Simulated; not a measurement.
Born–Oppenheimer molecular dynamics of ClF₂H₃OSi (8 atoms, charge 0, multiplicity 1). It starts at the highest image of a converged band. Of that band: Neighbouring images differ by up to 2.4 eV, so the band resolves the path poorly. A vibrational analysis at the climbing image gives one clearly imaginary mode, 1871i cm⁻¹: a first-order saddle point.

Level of theory: RHF/def2-SVP.

```yaml
ensemble: NVE (velocity Verlet)
time_step: 0.5 fs
steps_asked: 200
starting_velocities_drawn_for: 100 K
seed: 9247
```

Frames 5 fs apart, positions in Å.

Velocities at 25 fs (Å/ps):

```
Si -4.56 -7.52 10.32
O 2.10 0.58 -12.73
H -24.45 -4.98 -49.72
F -2.91 6.00 2.26
Cl 2.39 0.35 1.96
F -1.82 -5.04 -4.15
H 59.70 77.96 -32.45
H 63.86 96.91 -36.80
```

```xyz
8
Properties=species:S:1:pos:R:3 time_fs=25 energy_less_start_eV=-1.933 T=2595
Si -0.057 0.180 0.080
O -0.228 0.257 1.716
H -0.488 -0.616 2.007
F 1.392 -0.232 -0.517
Cl -1.136 1.460 -1.159
F -0.896 -1.139 -0.117
H 1.273 2.178 0.430
H 1.024 2.097 1.054
8
Properties=species:S:1:pos:R:3 time_fs=30 energy_less_start_eV=-2.013 T=2694
Si -0.080 0.142 0.122
O -0.214 0.262 1.654
H -0.613 -0.587 1.826
F 1.370 -0.196 -0.500
Cl -1.121 1.461 -1.146
F -0.908 -1.173 -0.141
H 1.608 2.592 0.204
H 1.327 2.582 0.943
8
Properties=species:S:1:pos:R:3 time_fs=35 energy_less_start_eV=-2.231 T=2977
Si -0.103 0.105 0.120
O -0.199 0.270 1.632
H -0.743 -0.472 1.904
F 1.337 -0.150 -0.475
Cl -1.097 1.459 -1.125
F -0.926 -1.224 -0.170
H 1.928 3.000 0.036
H 1.667 3.094 0.790
8
Properties=species:S:1:pos:R:3 time_fs=40 energy_less_start_eV=-2.626 T=3487
Si -0.132 0.069 0.071
O -0.191 0.280 1.663
H -0.819 -0.233 2.167
F 1.307 -0.099 -0.447
Cl -1.069 1.455 -1.098
F -0.944 -1.282 -0.200
H 2.227 3.426 -0.062
H 2.032 3.591 0.571
8
Properties=species:S:1:pos:R:3 time_fs=45 energy_less_start_eV=-2.543 T=3375
Si -0.181 0.029 0.021
O -0.185 0.291 1.700
H -0.813 0.082 2.381
F 1.297 -0.050 -0.423
Cl -1.039 1.451 -1.068
F -0.959 -1.340 -0.231
H 2.553 3.832 -0.249
H 2.369 4.107 0.442
8
Properties=species:S:1:pos:R:3 time_fs=50 energy_less_start_eV=-2.240 T=2990
Si -0.241 -0.014 0.004
O -0.177 0.300 1.701
H -0.784 0.392 2.428
F 1.303 -0.005 -0.404
Cl -1.012 1.451 -1.040
F -0.970 -1.395 -0.264
H 2.868 4.231 -0.411
H 2.716 4.629 0.288
8
Properties=species:S:1:pos:R:3 time_fs=55 energy_less_start_eV=-2.284 T=3043
Si -0.290 -0.055 0.027
O -0.169 0.300 1.658
H -0.773 0.662 2.292
F 1.302 0.030 -0.384
Cl -0.992 1.459 -1.018
F -0.976 -1.447 -0.298
H 3.167 4.681 -0.495
H 3.079 5.100 0.057
8
Properties=species:S:1:pos:R:3 time_fs=60 energy_less_start_eV=-2.248 T=2994
Si -0.311 -0.090 0.071
O -0.169 0.289 1.591
H -0.766 0.877 2.036
F 1.277 0.052 -0.361
Cl -0.980 1.472 -1.002
F -0.978 -1.492 -0.331
H 3.480 5.095 -0.642
H 3.428 5.607 -0.112
8
Properties=species:S:1:pos:R:3 time_fs=65 energy_less_start_eV=-1.810 T=2436
Si -0.305 -0.122 0.098
O -0.186 0.279 1.552
H -0.715 1.035 1.782
F 1.232 0.054 -0.336
Cl -0.976 1.486 -0.988
F -0.973 -1.522 -0.358
H 3.786 5.487 -0.790
H 3.784 6.137 -0.280
8
Properties=species:S:1:pos:R:3 time_fs=70 energy_less_start_eV=-2.002 T=2677
Si -0.286 -0.156 0.080
O -0.225 0.281 1.581
H -0.606 1.147 1.657
F 1.188 0.037 -0.318
Cl -0.980 1.498 -0.974
F -0.958 -1.534 -0.376
H 4.093 5.961 -0.875
H 4.139 6.583 -0.511
8
Properties=species:S:1:pos:R:3 time_fs=75 energy_less_start_eV=-2.013 T=2693
Si -0.276 -0.182 0.042
O -0.285 0.286 1.643
H -0.459 1.223 1.680
F 1.175 0.002 -0.315
Cl -0.989 1.506 -0.960
F -0.935 -1.533 -0.386
H 4.403 6.408 -0.990
H 4.490 7.057 -0.710
8
Properties=species:S:1:pos:R:3 time_fs=80 energy_less_start_eV=-2.054 T=2750
Si -0.286 -0.181 0.021
O -0.360 0.278 1.686
H -0.296 1.225 1.782
F 1.212 -0.046 -0.329
Cl -1.003 1.508 -0.946
F -0.912 -1.532 -0.393
H 4.701 6.802 -1.116
H 4.854 7.584 -0.900
```

Of the whole run (100 fs, mean temperature of the second half 2907 K): The conserved energy stayed within 0.5 meV per atom of its start (net change -0.27 meV per atom), so the integration is sound. The kinetic energy rose, since the run started high on the potential surface and went downhill. It ends in pieces (ClF2HOSi + H2), so much of that is their flight and rotation, not heat. A run of 0.1 ps of so small a system gives no equilibrium averages. The orbitals stay closed-shell, which can raise the energy where a bond breaks towards radicals; this wasn't checked here.

Run time: 4.6 min on 1 thread of Intel(R) Xeon(R) Platinum 8488C (Sapphire Rapids), with other jobs on the host, peak memory 0.19 GiB.
